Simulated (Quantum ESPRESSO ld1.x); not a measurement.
All-electron atom: Ac IV in [Hg] 6p5 5f1 (not the ground configuration). Calculated with ld1.x of Quantum ESPRESSO 7.5: Dirac Kohn-Sham, Wu-Cohen GGA, spin-unpolarised, spherical densities, point nucleus; open shells are shared between the two j in proportion to 2j + 1. Some entries of the table are withheld. Estimate them.

orbital      occ.  eigenvalue (eV)  <r^2> (bohr^2)
1s1/2           2          -106904       0.0002868
2s1/2           2         -19730.3        0.004251
2p1/2           2         -19003.3        0.002950
2p3/2           4         -15751.5        0.004120
3s1/2           2              (1)         0.02749
3p1/2           2         -4604.51         0.02479
3p3/2           4         -3862.00         0.03097
3d3/2           4         -3334.71         0.02335
3d5/2           6         -3181.61         0.02500
4s1/2           2         -1240.94          0.1287
4p1/2           2         -1094.17          0.1290
4p3/2           4         -903.929          0.1576
4d3/2           4         -668.575          0.1587
4d5/2           6         -633.331          0.1680
4f5/2           6         -324.878             (2)
4f7/2           8         -316.003             (3)
5s1/2           2         -282.038          0.5712
5p1/2           2         -226.842             (4)
5p3/2           4         -184.137             (5)
5d3/2           4         -103.937           1.019
5d5/2           6         -97.7814           1.085
6s1/2           2         -61.4089           2.845
6p1/2     1.66667         -46.0218           3.568
6p3/2     3.33333         -39.0644           4.440
6d3/2           0         -21.1336           8.228
5f5/2    0.428571         -20.5059           3.597
6d5/2           0         -20.4691           8.711
7s1/2           0         -20.2345           13.61
5f7/2    0.571429         -20.0115           3.765
7p1/2           0         -16.1222           17.85
7p3/2           0         -14.6502           21.07
6f5/2           0          -8.5338           32.90
6f7/2           0          -8.4673           33.51

Answer. 
(1) 3s1/2 eigenvalue (eV): -4934.05
(2) 4f5/2 <r^2> (bohr^2): 0.1666
(3) 4f7/2 <r^2> (bohr^2): 0.1714
(4) 5p1/2 <r^2> (bohr^2): 0.6286
(5) 5p3/2 <r^2> (bohr^2): 0.7709

The run behind this took 2.8 s of wall time on one thread (processor not recorded).
